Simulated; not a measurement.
The cadmium ion Cd2+, configuration [Kr] 4d10. All-electron calculation, non-relativistic Kohn-Sham, r2SCAN, spin-polarised, spherical densities, point nucleus; meta-GGA in the generalised Kohn-Sham scheme; relativity is left out, which matters for an element this heavy. Program: a radial shooting solver on a logarithmic mesh with Libxc functionals.

Normalised radial functions P(r) = r R(r), r in bohr:

```
   r/bohr * 3d, o 4d, + 5s (the largest magnitude, 1.73, reaches the edge; | marks zero, & curves that meet)
 0.001046                             &
 0.001395                             &
 0.001846                             &
 0.002462                             &
 0.003258                             &+
 0.004345                             &+
 0.005795                             &+
 0.007668                             &+
  0.01023                             &+
  0.01353                             &+
  0.01805                             &+
  0.02388                             &+
  0.03185                             o&
  0.04248                             +o*
  0.05621                            +|o  *
  0.07497                           + | o    *
  0.09919                           + |   o      *
   0.1323                            +|     o          *
   0.1764                             |+     o               *
   0.2335                             |  +    o                  *
   0.3114                             |  + o                     *
    0.412                             o+                    *
   0.5495                      o  +   |            *
   0.7329                o       +    |     *
   0.9697              o           +  | *
    1.293                o            *   +
    1.711                    o        *        +
    2.283                        o    *          +
     3.02                           o *        +
    4.028                            o*    +
    5.372                             & +
    7.108                             &
```

3d: eigenvalue -421.00 eV, 0 radial nodes, <r> = 0.335 bohr, 90 % of the charge inside 0.527 bohr. 4d: eigenvalue -31.186 eV, 1 radial node at r = 0.416 bohr, <r> = 1.24 bohr, 90 % of the charge inside 1.94 bohr. 5s (empty): eigenvalue -19.462 eV, 4 radial nodes at r = 0.0408, 0.159, 0.427, 1.10 bohr, <r> = 2.56 bohr, 90 % of the charge inside 3.73 bohr.

The calculation behind this took 0.19 s on one thread (processor not recorded).
